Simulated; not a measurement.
All-electron atom: neutral bromine in [Ar] 3d9 4s2 4p5 5s1 (not the ground configuration). Calculated with a radial shooting solver on a logarithmic mesh with Libxc functionals: non-relativistic Kohn-Sham, Wu-Cohen GGA, spin-unpolarised, spherical densities, point nucleus.

X-ray form factor f0, the Fourier transform of the density (f0(0) = 35):

sin(theta)/lambda (1/angstrom)  f0 (electrons)
0.05                                    33.915
0.1                                     31.838
0.15                                    29.626
0.2                                     27.383
0.25                                    25.274
0.3                                     23.411
0.4                                     20.380
0.5                                     17.906
0.6                                     15.698
0.8                                     11.930
1                                        9.235
1.25                                     7.239
1.5                                      6.156
2                                        4.855

Cost: the calculation behind this took 0.15 s (wall time) on one thread (processor not recorded).
